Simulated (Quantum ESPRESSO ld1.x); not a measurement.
Values are calculated unless marked as measured or tabulated.
Lr17+, 86 electrons, occupied as [Hg] 5f6. Level of theory: Dirac Kohn-Sham, PW91, spin-unpolarised, spherical densities, point nucleus; open shells fill j = l - 1/2 first (ld1.x of Quantum ESPRESSO 7.5).

Normalised radial functions P(r) = r R(r) (large component), r in bohr:

r	5s1/2	5p1/2	5d3/2
0.0007386	0.1946	0.0445	0.0001
0.00112	0.2423	0.0614	0.0002
0.001697	0.2926	0.0862	0.0005
0.002573	0.3361	0.1231	0.0012
0.0039	0.3540	0.1779	0.0030
0.00596	0.3139	0.2584	0.0080
0.009034	0.1776	0.3620	0.0205
0.01369	-0.0755	0.4679	0.0519
0.02076	-0.3809	0.5027	0.1246
0.03147	-0.5103	0.3281	0.2693
0.0477	-0.1560	-0.1514	0.4831
0.07231	0.5491	-0.6565	0.6146
0.1096	0.5637	-0.4027	0.3108
0.1662	-0.6073	0.6912	-0.4987
0.2519	-0.7937	0.7285	-0.8013
0.3849	1.0564	-1.0080	0.3662
0.5835	1.5736	-1.5678	1.4432
0.8845	0.5150	-0.5786	0.9650
1.341	0.0402	-0.0554	0.2025
2.033	0.0005	-0.0009	0.0097
3.081	0.0000	0.0000	0.0001

5s1/2: eigenvalue -844.47 eV, 4 radial nodes at r = 0.0123, 0.0525, 0.137, 0.309 bohr, <r> = 0.530 bohr, 90 % of the charge inside 0.745 bohr. 5p1/2: eigenvalue -757.03 eV, 3 radial nodes at r = 0.0427, 0.129, 0.307 bohr, <r> = 0.543 bohr, 90 % of the charge inside 0.769 bohr. 5d3/2: eigenvalue -506.70 eV, 2 radial nodes at r = 0.131, 0.348 bohr, <r> = 0.659 bohr, 90 % of the charge inside 0.945 bohr.

Time and hardware: the run behind this needed 1.5 s on one thread (processor not recorded).
